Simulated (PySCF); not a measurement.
XPS shifts beside NMR shieldings

Cu(hfac)(PH3), C₅H₄CuF₆O₂P (singlet state).
Cartesian coordinates in Å at the PBE0-D3(BJ)/def2-SVP level; atoms count from 1:
```
atom  x, y, z in Å
Cu1   -0.8561   -1.2884    0.8660
O2     0.7573   -1.2508   -0.2879
C3     1.2112   -0.2017   -0.7940
C4     2.4697   -0.4369   -1.6451
F5     2.2118   -1.3226   -2.6047
F6     3.4454   -0.9277   -0.8820
F7     2.9238    0.6748   -2.2245
C8     0.7259    1.1085   -0.6747
C9    -0.4056    1.4286    0.0892
C10   -0.8617    2.8954    0.1320
F11   -2.1056    2.9949   -0.3324
F12   -0.0879    3.7026   -0.5931
F13   -0.8537    3.3396    1.3864
O14   -1.1313    0.6696    0.7681
H15    1.2446    1.9071   -1.1986
P16   -1.9227   -2.9186    1.8061
H17   -1.2093   -3.9939    2.3984
H18   -2.7915   -3.6977    0.9979
H19   -2.8271   -2.6894    2.8773
```

Binding energies: delta-SCF UKS SCAN, pcX-2 on the ionised atom (unc-x2c-TZVPall on a metal), pcseg-1 elsewhere, spin-free X2C (PySCF 2.14.0). Shieldings: GIAO B3LYP/pcSseg-1 (pcSseg-2 on Cu), non-relativistic, same geometry.

```
atom  C 1s (eV)
  C3     292.93
  C4     297.90
  C8     290.33
```

Q: What are the absolute isotropic shieldings of these atoms?

A: 
```csv
atom,environment,C 1s (eV),isotropic shielding (ppm)
C8,carbon bonded to 2 C and H,290.33,86.3
C3,carbon bonded to 2 C and O,292.93,-6.3
C4,carbon bonded to C and 3 F,297.90,54.5
```

Q: Among the listed atoms, is the one with the highest binding energy also the least shielded?

A: No. The highest binding energy is at C4 (297.90 eV, shielding 54.5 ppm), the lowest shielding at C3 (-6.3 ppm, 292.93 eV).

By binding energy: C8 < C3 < C4. By shielding: C3 < C4 < C8.

Of atoms equivalent by bonding only the ionised one is listed; its partners' own values can differ in this conformer. The unrestricted hole states depart most from a pure doublet (⟨S²⟩ = 0.75; over 0.85 named) for C 1s of C3/C9 (0.90), which makes this value less certain. Isolated species at its PBE0-D3(BJ)/def2-SVP geometry, gas phase. Metal 2p energies of this one-determinant scheme are less reliable than its 1s energies.

Cost: of two timed runs behind this (inputs of 19 atoms), the shorter took 44 s of wall time and the longer 87 s, on 2 threads of AMD EPYC 9R45. Among them: B3LYP/pcSseg-1 Cu:pcSseg-2 NMR shielding, 44 s. The hosts were shared with other jobs, which can slow a run.
